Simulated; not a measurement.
A geometry optimisation was started from the structure below. RuC, multiplicity 1.

```xyz
2

Ru    -0.0082     0.0007    -1.1330
C      0.0082    -0.0007     1.1330
```
Charge 0, spin multiplicity 1.

Calculation: r2SCAN/def2-TZVP with def2 ECPs, unrestricted as run.

After 7 energy evaluations the energy has fallen by 80.5 kcal/mol and the intended bonds are there. The end point (C∞v): minimum.

Final geometry:
```xyz
2

Ru    -0.0058     0.0005    -0.8017
C      0.0058    -0.0005     0.8017
```

At this level the state lies 4.61 kcal/mol above the end found at multiplicity 3. With <S²> = 0.77, this M_S = 0 solution mixes singlet and triplet and is not a pure singlet. Spin–orbit coupling is left out, which matters for heavy atoms. Bonds are judged by distance (1.2 times the sum of covalent radii, 1.32 for bridging hydrogen, 1.5 where pieces are held stiffly; atoms across a flat four-ring of two O, N, S or halogen bridges, and doubly bridged s-block atoms, are not joined).
